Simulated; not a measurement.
Spin states of GaF, started from a rough parent molecule geometry. Each multiplicity (1, 3) was relaxed separately, from its own r2SCANh/def2-TZVP geometry; that of the singlet:

```xyz
2

Ga    -0.4845    -0.3830    -0.6388
F      0.4845     0.3830     0.6388
```

Charge 0. Energies are electronic, without zero-point terms. Runs at multiplicity 5 are not shown (unconverged, doubtful or too high), so this orders the listed states alone. The multiplicity alone is fixed; the spatial state is the one that the search reached.

### Question
What spin state does frozen-core CCSD(T)/def2-TZVP (restricted for the singlet, unrestricted otherwise) prefer here?

### Answer
Singlet < triplet. The singlet lies lowest; the triplet follows 88.3 kcal/mol above it.

| state | ΔE (kcal/mol) | <S²> of the reference | point group | bonding | Hessian |
|---|---|---|---|---|---|
| singlet | 0.0 | 0.00 | C∞v | same bonds | minimum |
| triplet | 88.3 | 2.00 | C∞v | same bonds | minimum |

- singlet: Distances (Å): Ga1–F2 1.781.
- triplet: Bond lengths (Å): Ga1–F2 1.758.
